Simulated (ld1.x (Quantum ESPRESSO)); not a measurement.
# Tm (Z = 69) TM: all-electron and pseudo phase curves

thulium, norm-conserving Troullier–Martins (Kleinman–Bylander form), made with ld1.x (Quantum ESPRESSO) 7.5 (PBE, fully relativistic). Core [Xe] 4f12, reference 5d1 6s0 6p0 (charge +2). Waves: 6s (bound, empty): rc 2.25 bohr; 6p (bound, empty): rc 3.65 bohr; 5d (bound): rc 1.80 bohr. Local part: all-electron potential smoothed inside 3.60 bohr (lloc = -1). Core correction: Bessel-smoothed model core, default radius (core density twice the valence density).

Open shells are filled in proportion to 2j + 1 (rel_dist='average').

The phase is arctan(r·u′/u) with u = r·R(r), unwrapped; energies in Ry, scanned from -3 to 5 Ry. A pole is an energy at which the radial function vanishes at the test radius. The pseudo phase is shifted by a multiple of π to meet the all-electron one at the reference energy, and phase errors are pseudo minus all-electron; the curves can meet again beyond the range given. Levels narrower than the energy grid can be missing from the lists of poles.

Task: For each channel, where are the poles, and over which energies does the pseudopotential scatter like the atom?

Result:

```tsv
channel	radius (bohr)	reference energy (Ry)	poles, all-electron	poles, pseudo	unbroken range about the reference energy with phases within 0.05 rad	phase error 1 Ry above the reference energy (rad)
s	3.94	-1.18	-0.67, 3.06	-0.66, 3.38	below 0.6	+0.005
p1/2	3.94	-0.86	-0.03, 3.86	-0.04, 3.71	below 1.0	-0.007
p3/2	3.94	-0.81	0.18, 4.19	0.09, 3.11	below 0.5	-0.025
d3/2	3.94	-1.13	-1.00, 1.57	-1.00, 2.54	below -0.5	+0.205
d5/2	3.94	-1.10	-0.96, 1.63	-0.95, 2.60	below -0.4	+0.194
```

Phases in the d3/2 channel:

```csv
E (Ry),all-electron,pseudo
-3.00,1.396,1.397
-2.76,1.385,1.386
-2.52,1.371,1.372
-2.28,1.352,1.354
-2.04,1.327,1.330
-1.80,1.288,1.292
-1.56,1.210,1.218
-1.32,0.898,0.916
-1.08,-1.411,-1.409
-0.84,-1.718,-1.704
-0.60,-1.841,-1.810
-0.36,-1.984,-1.910
-0.12,-2.273,-2.058
0.12,-3.105,-2.359
0.36,-4.065,-3.085
0.60,-4.402,-3.922
0.84,-4.542,-4.289
1.08,-4.619,-4.451
1.32,-4.671,-4.539
1.56,-4.711,-4.596
1.80,-4.745,-4.635
2.04,-4.778,-4.665
2.28,-4.814,-4.690
2.52,-4.858,-4.711
2.76,-4.920,-4.730
3.00,-5.028,-4.748
3.24,-5.280,-4.765
3.48,-6.157,-4.784
3.72,-7.219,-4.804
3.96,-7.530,-4.827
4.20,-7.650,-4.856
4.44,-7.714,-4.894
4.68,-7.755,-4.949
4.92,-7.784,-5.039
```

Time and hardware: the calculation behind this took 1.9 s on one thread (processor not recorded).
